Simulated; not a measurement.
`C=C([SeH])B[SiH3]` + `CSCN` → `CSB[SiH3]` + `C=C([SeH])CN`  (formal exchange of groups at a B–C bond)

Computed with an electronic-structure code on PBE0-D4/def2-TZVP structures; ΔE is electronic, products minus reactants. CCSD(T)/CBS is the MP2 limit (def2-TZVPP, def2-QZVPP) plus CCSD(T) − MP2 in def2-TZVPP, frozen cores. DFT in def2-TZVPP. B3LYP here is the variant with VWN-RPA as its local correlation; programs differ in this. For Se outer-core shells are correlated without core-valence functions, which leaves a few kJ/mol of doubt a bond. Scalar relativity is left out up to krypton. Each species was taken in one conformer, which may not be the lowest.

`C=C([SeH])B[SiH3]`:

Cartesian coordinates in Å:
```
C 0.018 -0.539 -2.313
C 0.087 -0.630 -0.973
Se 0.409 -2.344 -0.194
B -0.103 0.653 -0.146
Si -0.108 0.922 1.850
H 0.129 -1.390 -2.981
H -0.157 0.426 -2.773
H 0.355 -1.872 1.193
H -0.279 1.648 -0.794
H 0.965 1.896 2.201
H 0.097 -0.297 2.685
H -1.412 1.528 2.247
```

`CSCN`:

Cartesian coordinates in Å:
```
C -1.103 0.313 1.194
S -0.998 -0.997 -0.030
C 0.248 -0.275 -1.153
N 1.585 -0.110 -0.663
H -0.155 0.458 1.714
H -1.424 1.253 0.739
H -1.850 0.010 1.928
H -0.128 0.691 -1.500
H 0.250 -0.951 -2.011
H 1.631 0.587 0.068
H 1.943 -0.979 -0.285
```

`CSB[SiH3]`:

Z-matrix (Å, degrees):
```
C
S 1 1.810
H 1 1.090 2 108.9
H 1 1.090 2 108.9 3 -118.8
H 1 1.088 2 109.9 3 120.6
B 2 1.746 1 106.9 3 -120.5
Si 6 2.008 2 118.0 1 -180.0
H 6 1.196 2 119.5 1 -0.0
H 7 1.489 6 112.9 2 -0.1
H 7 1.491 6 110.0 2 -121.0
H 7 1.491 6 110.0 2 120.9
```

`C=C([SeH])CN`:

```xyz
12

C     1.091   -1.515    0.509
C     0.036   -0.785    0.167
Se   -1.732   -1.336    0.616
C     0.151    0.468   -0.654
N    -0.576    1.577   -0.060
H     1.005   -2.428    1.087
H     2.087   -1.214    0.200
H    -2.243    0.038    0.485
H     1.222    0.666   -0.804
H    -0.287    0.277   -1.639
H    -0.126    1.891    0.790
H    -0.627    2.360   -0.697
```

(1) Is it downhill or uphill in electronic energy at CCSD(T)/CBS, and by how much? (Estimate.)

(2) What do these levels give: PBE-D4, r2SCAN-D4, PBE0-D4, B3LYP-D4, ωB97M-V, HF/def2-TZVPP, MP2/def2-TZVPP, MP2/def2-QZVPP, SCS-MP2/def2-QZVPP, HF/CBS(def2), MP2/CBS(def2), CCSD/CBS(def2)? (Estimate.)

Largest T1 diagnostic among the species: 0.015.

Answers

(1) The calculation gave: Downhill: ΔE = -23.8 kcal/mol.

(2) Computed: PBE-D4 -23.9, r2SCAN-D4 -24.4, PBE0-D4 -24.3, B3LYP-D4 -22.8, ωB97M-V -23.9, HF/def2-TZVPP -21.9, MP2/def2-TZVPP -25.4, MP2/def2-QZVPP -24.8, SCS-MP2/def2-QZVPP -23.8, HF/CBS(def2) -21.6, MP2/CBS(def2) -24.6, CCSD/CBS(def2) -23.5 kcal/mol.

In def2-TZVPP, CCSD(T) changes the Hartree–Fock value by −2.6 kcal/mol (the triples alone add −0.2 kcal/mol) and MP2 changes it by −3.4 kcal/mol.

Wall times of runs on species here (11 to 12 atoms): PBE-D4/def2-TZVPP single point (4 runs), 3.1 to 4.8 s each; r2SCAN-D4/def2-TZVPP single point (4 runs), 6 to 9 s each; B97M-V/def2-TZVPP single point (3 runs), 12 to 15 s each; wB97M-V/def2-TZVPP single point (4 runs), 16 to 21 s each; PBE0-D4/def2-TZVP relaxation (4 runs), 31 s to 4.3 min each; CCSD(T)/def2-TZVPP single point (4 runs), 7.2 to 8.9 min each. They ran on 2 to 4 threads of Arm Neoverse V1 or Arm Neoverse V2 (where recorded). Some hosts were shared, so the times are rough. The program was a development build.
